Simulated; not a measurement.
Reactions of FGeH₅SSi, SMILES `[F][GeH2][SiH2]S`.

Gas-phase electronic energies from the program, PBE0-D4/def2-TZVP geometries. CBS: MP2 limit from def2 TZ/QZ plus the TZ coupled-cluster correction, frozen cores. This one scheme is used for every species. For Ga, Ge outer-core shells are correlated without core-valence functions, which leaves a few kJ/mol of doubt a bond. Scalar relativity is left out up to krypton. Each species was taken in one conformer, which may not be the lowest.

```
                                                                   reaction  CCSD(T)/CBS(def2) (kJ/mol)
                     `[F][GeH2][SiH2]S` + HCl → `[F][GeH2][Cl]` + `[SiH3]S`                         -66
`[F][GeH2][SiH2]S` + `BO[Si](C)(F)S` → `BO[SiH2][GeH2][F]` + `C[Si](F)(S)S`                          18
  `[F][GeH2][SiH2]S` + `[GaH2][GaH2]` → `[F][GeH2][GaH2]` + `S[SiH2][GaH2]`                           ?
                      `[F][GeH2][SiH2]S` + `BC` → `BC[SiH2]S` + `[F][GeH3]`                          -7
                        `[F][GeH2][SiH2]S` + NH₃ → `N[SiH2]S` + `[F][GeH3]`                           ?
             `[F][GeH2][SiH2]S` + `OCCBF` → `OCC[SiH2]S` + `F[BH][GeH2][F]`                          37
 `[F][GeH2][SiH2]S` + `[SH][Ge][Cl]` → `[F][GeH2][SiH2]Cl` + `[SH][Ge][SH]`                           ?
                            `[F][GeH2][SiH2]S` + H₂ → `S[SiH2][GeH3]` + H–F                          21
                       `[F][GeH2][SiH2]S` + HCl → `[F][GeH2][SiH2]Cl` + H₂S                         -34
                            `[F][GeH2][SiH2]S` → `[F][GeH2][SH]` + `[SiH2]`                         248
```

Question: Fill in the missing values. (Best estimate.)

Answer: The calculation gave: `[F][GeH2][SiH2]S` + `[GaH2][GaH2]` → `[F][GeH2][GaH2]` + `S[SiH2][GaH2]`: +1.3 kJ/mol; `[F][GeH2][SiH2]S` + NH₃ → `N[SiH2]S` + `[F][GeH3]`: -41.7 kJ/mol; `[F][GeH2][SiH2]S` + `[SH][Ge][Cl]` → `[F][GeH2][SiH2]Cl` + `[SH][Ge][SH]`: -14.4 kJ/mol.

Largest T1 diagnostic: 0.014, for `[SH][Ge][SH]`.

Wall-clock times of runs on species here (2 to 13 atoms): PBE0-D4/def2-TZVP relaxation (27 runs), 0.15 s to 2.6 min each on 2 to 4 threads, plus one NVIDIA H100 GPU for one of the runs; PBE0-D4/def2-TZVP vibrational analysis (20 runs), 0.15 s to 4.4 min each on 2 to 4 threads. They ran on various AMD EPYC, Arm Neoverse and Intel Xeon processors (where recorded). Some hosts and some GPUs were shared, so the times are rough. The program was a development build.
